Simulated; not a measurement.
One change: `OC[O][Zn][Br]` becomes `OCO`.

PBE0-D4/def2-TZVP geometries, multiplicity 1. Each molecule was computed in one conformer, which needn't be the lowest.

Scalar relativity is left out up to krypton.

```json
{"property": "size of the dipole moment (PBE/def2-TZVPP) / D", "`OC[O][Zn][Br]`": "3.41"}
{"property": "LUMO energy (PBE0/def2-TZVPP) / eV", "`OC[O][Zn][Br]`": "-0.81"}
{"property": "size of the dipole moment (ωB97M-V/def2-TZVPP) / D", "`OC[O][Zn][Br]`": "3.54"}
{"property": "HOMO–LUMO gap (PBE0/def2-TZVPP) / eV", "`OC[O][Zn][Br]`": "6.82"}
{"property": "HOMO–LUMO gap (PBE/def2-TZVPP) / eV", "`OC[O][Zn][Br]`": "4.42"}
{"property": "size of the dipole moment (B3LYP/def2-TZVPP) / D", "`OC[O][Zn][Br]`": "3.48"}
```

(1) What does the change do to each property? (Estimate.)

## Answers

(1) Computed: 
| property | `OCO` | shift |
| --- | --- | --- |
| size of the dipole moment (PBE/def2-TZVPP) / D | 0.26 | -3.15 |
| LUMO energy (PBE0/def2-TZVPP) / eV | 1.09 | 1.90 |
| size of the dipole moment (ωB97M-V/def2-TZVPP) / D | 0.21 | -3.33 |
| HOMO–LUMO gap (PBE0/def2-TZVPP) / eV | 9.38 | 2.56 |
| HOMO–LUMO gap (PBE/def2-TZVPP) / eV | 6.76 | 2.34 |
| size of the dipole moment (B3LYP/def2-TZVPP) / D | 0.20 | -3.28 |

With PBE0 the HOMO falls by 0.66 eV and the LUMO rises by 1.90 eV, so the gap widens by about 2.56 eV. PBE moves the HOMO by -0.42 eV and ωB97M-V by -0.77 eV. Dipoles are sizes alone; their direction can turn.

B3LYP here is the variant with VWN-RPA as its local correlation; programs differ in this.

Spin–orbit coupling is left out; it splits and shifts lone-pair levels of the heavy atoms by tenths of an eV.

Positive LUMOs are unbound, so they and the gaps depend on the basis.

Wall times of runs on species here (7 to 8 atoms): PBE0-D4/def2-TZVPP single point (2 runs), 1 to 6 s each on 2 to 4 threads; wB97M-V/def2-TZVPP single point (2 runs), 3.4 to 20 s each on 2 to 4 threads; B97M-V/def2-TZVPP single point, 15 s on 4 threads; PBE0-D4/def2-TZVP relaxation (2 runs), 6 s to 2.1 min each on 2 to 4 threads; PBE0-D4/def2-TZVP vibrational analysis, 3.6 min on 4 threads. They ran on AMD EPYC 7R13 or Arm Neoverse V1. The hosts were shared with other jobs. The program was a development build.
